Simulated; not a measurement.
`[CH3][Sn]([NH2])([F])[F]` + NH₃ → `[NH2][Sn]([NH2])([F])[F]` + CH₄ at 600 K and 1 bar (ligand exchange at the Sn–C bond).

Isolated molecules relaxed with PBE0-D4/def2-TZVP; ΔE leaves out vibrations. CCSD(T)/CBS adds triple-zeta CCSD(T) − MP2 to the extrapolated MP2 energy (def2 sets, frozen cores). This one scheme is used for every species. Elements past krypton have def2 core potentials. For Sn outer-core shells are correlated without core-valence functions, which leaves a few kJ/mol of doubt a bond. Each species was taken in one conformer, which may not be the lowest.

| species | CCSD(T)/CBS energy (Eh) | H − E (kJ/mol) | S (J/(mol·K)) |
| --- | --- | --- | --- |
| `[CH3][Sn]([NH2])([F])[F]` | -509.47039 | 239.7 | 496.9 |
| NH₃ | -56.50880 | 112.4 | 219.5 |
| `[NH2][Sn]([NH2])([F])[F]` | -525.52089 | 209.7 | 465.1 |
| CH₄ | -40.46206 | 140.4 | 215.7 |

H − E and S are ideal-gas, rigid-rotor, harmonic terms from PBE0-D4/def2-TZVP, for one conformer and one mirror image of each species. 1 Eh = 2625.50 kJ/mol, R = 8.31446 J/(mol·K).

Problem. By hand: ΔE, ΔH, ΔS and ΔG.

Solution. ΔE = (-525.52089) + (-40.46206) − (-509.47039) − (-56.50880) = -0.00376 Eh = -9.9 kJ/mol. Δ(H − E) = 209.7 + 140.4 − 239.7 − 112.4 = -2.0, so ΔH = -11.9 kJ/mol. ΔS = 465.1 + 215.7 − 496.9 − 219.5 = -35.6 J/(mol·K). ΔG = -11.9 − 600 × (-35.6)/1000 = 9.5 kJ/mol.

Problem. By hand: the equilibrium constant, and the temperature at which ΔG would vanish if ΔH and ΔS stayed fixed.

Solution. log₁₀ K = −ΔG/(RT ln 10) = -0.8. ΔG = 0 at ΔH/ΔS = 334 K.

TΔS isn't small against ΔH here. A doubt of 5 kJ/mol in ΔE shifts log₁₀ K by 0.4 here. Other conformers and mirror images would add mixing entropy, several J/(mol·K) or more a flexible species. Modes under 60 cm⁻¹, often nearly free rotors, make the harmonic entropy too high. These are equilibria of isolated gas molecules and say nothing of rates. Largest T1 diagnostic: 0.014 (customary marks: 0.02 for closed shells, 0.045 for open ones).

Wall times of runs on species here (4 to 10 atoms): PBE0-D4/def2-TZVP relaxation (4 runs), 0.85 to 75 s each; PBE0-D4/def2-TZVP vibrational analysis (4 runs), 1.7 s to 2.2 min each. They ran on 2 to 4 threads of various AMD EPYC and Arm Neoverse processors (where recorded). Some hosts were shared with other jobs. The program was a development build.
